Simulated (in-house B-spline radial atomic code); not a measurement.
Ionising Rn+ with different functionals

Computed with a radial B-spline atomic code at the basis-set limit: scalar-relativistic (spin-free X2C) Hamiltonian, Fermi nucleus of rms radius 5.6915 fm, spin-polarised at highest spin, spherical fractional occupations for the functionals, the average over the highest-spin determinants for Hartree-Fock. The ionisation energy is the difference of two self-consistent energies, [Xe] 4f14 5d10 6s2 6p5 → [Xe] 4f14 5d10 6s2 6p4, without Breit or QED terms; ε is the level of the shell that loses the electron (its least bound occupied spin orbital). There is no spin-orbit coupling in this Hamiltonian.

Hybrids are left out here: with spherical fractional occupations of an open shell their exact exchange keeps a self-interaction that integer-occupation calculations don't have.

```csv
method,rung,ΔSCF (eV),-ε(6p) (eV)
Hartree-Fock,Hartree-Fock,18.84,19.41
LDA VWN5,LDA,20.20,15.91
LDA PW92,LDA,20.21,15.92
LDA exchange-only,LDA,18.71,14.53
PBE,GGA,19.86,15.64
PBEsol,GGA,19.91,15.69
BLYP,GGA,19.78,15.51
RPBE,GGA,19.76,15.57
PW91,GGA,19.94,15.71
BP86,GGA,20.03,15.79
AM05,GGA,19.88,15.65
OLYP,GGA,19.62,15.46
TPSS,meta-GGA,19.87,15.69
SCAN,meta-GGA,19.90,15.82
r2SCAN,meta-GGA,19.94,15.85
revTPSS,meta-GGA,19.86,15.70
```

**Question.** How do they compare with the NIST value?

**Answer.** NIST lists 18.99 eV ± 0.06 (tabulated theory, ground level to ground level). Errors run from -0.28 to +1.22 eV. The correlated functionals all miss on the same side by more than they spread, so the cause is common to them (spin-orbit coupling, Breit-QED terms, multiplet and fine-structure energies, or a listed next ion that isn't the cheapest removal here) and closeness doesn't rank the functionals. Hartree-Fock also lacks correlation.

Cost: 16 timed runs behind this needed 0.44 to 0.77 s of wall time each (median 0.48 s), on one thread (processor not recorded).
